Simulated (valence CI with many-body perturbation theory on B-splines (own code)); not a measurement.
## Questions on Db LVI

Method: configuration interaction combined with many-body perturbation theory (CI+MBPT): four valence electrons over a frozen Dirac-Fock core [Kr] 4d10, a basis of 7 s, 7 p, 7 d, 7 f, 4 g, 2 h functions for each j, with the one-electron correlation potential Σ1 (screened to all orders), the two-electron term Σ2, the three-electron term Σ3, Breit, model QED; selected single and double excitations, second order for the rest (own B-spline code, finite nucleus).

No measured spectrum was set against this ion. As an estimate, large intervals hold to a few tenths of a per cent, small ones and those within an open d or f shell to about a per cent. Only levels of the ground parity were solved; by the run's estimate the other parity begins above the list, which can be wrong where configurations are misplaced. The start configuration was taken from a lighter ion of the sequence.

Levels are named by their leading jj configuration (3d3/2^4 stands for four electrons in 3d with j = 3/2), which in mixed levels can hold well under half, so a name can repeat and another be missing.

Rates and lifetimes use the calculated energies. Strong lines usually hold to 10 to 20 %, long lifetimes can be off by a factor of two.

**Question.** What is the ground level?

**Answer.** (4f5/2^4) J=4, composition 40 % 4f4 3H + 36 % 4f4 5I + 10 % 4f4 1G, g = 0.784.

**Question.** Name the longest-lived excited levels whose lifetime is computed, and their main decay.

**Answer.** (4f5/2^4) J=2 at 53925 cm⁻¹ lives 25.2 s, mostly by E2 to (4f5/2^4) J=4; (4f5/2^3 4f7/2) J=8 at 273400 cm⁻¹ lives 1.09 s, mostly by M1 to (4f5/2^3 4f7/2) J=7; (4f5/2^3 4f7/2) J=7 at 268420 cm⁻¹ lives 179 ms, mostly by M1 to (4f5/2^3 4f7/2) J=6.

**Question.** How well does LS coupling describe the low levels?

**Answer.** Among the lowest 20 levels the leading LS term, summed over configurations, holds 39 % on average. For single configurations the figures are 39 % in LS and 96 % in jj coupling. Terms mix most in the J = 4 level at 398810 cm⁻¹, where the leading one holds 21 %.

**Question.** What is the ionisation energy?

**Answer.** 3248 eV.

The calculation behind this took 2.2 min (wall time) on one thread of Arm Neoverse N1. The host was shared, so the time is rough.
